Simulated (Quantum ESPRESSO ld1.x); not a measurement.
Results of a calculation; reference values are marked as such.
The radon ion Rn+, 85 electrons, occupied as [Hg] 6p5. Level of theory: scalar-relativistic Kohn-Sham, PBEsol, spin-unpolarised, spherical densities, point nucleus (ld1.x of Quantum ESPRESSO 7.5).

Normalised radial functions P(r) = r R(r), r in bohr:

```
   r/bohr * 4d, o 4f, + 6p (the largest magnitude, 1.78, reaches the edge; | marks zero, & curves that meet)
0.0009134                             &
 0.001238                             &
 0.001678                             &
 0.002256                             &
 0.003057                             &
  0.00411                             &
  0.00557                             &
 0.007489                             &
  0.01015                             &+
  0.01376                             o&
  0.01849                             o&
  0.02506                             o &
   0.0337                             o +  *
  0.04567                             |&      *
  0.06189                             + o         *
  0.08321                            +|   o           *
   0.1128                          +  |      o       *
   0.1516                           + |       *    o
   0.2055                      *      |+                 o
   0.2785       *                     |   +                   o
   0.3744  *                          | +                     o
   0.5075         *                +  |                  o
   0.6823                   *   +     |          o
   0.9246                          &  |    o
    1.243                             *o   +
    1.685                             &         +
    2.283                             &          +
     3.07                             &       +
    4.161                             &  +
    5.594                             &+
    7.581                             &
```

4d: eigenvalue -528.58 eV, 1 radial node at r = 0.179 bohr, <r> = 0.399 bohr, 90 % of the charge inside 0.592 bohr. 4f: eigenvalue -226.16 eV, 0 radial nodes, <r> = 0.407 bohr, 90 % of the charge inside 0.639 bohr. 6p: eigenvalue -15.985 eV, 4 radial nodes at r = 0.0651, 0.186, 0.436, 1.04 bohr, <r> = 2.34 bohr, 90 % of the charge inside 3.43 bohr.

Cost: the run behind this took 0.77 s on one thread (processor not recorded).
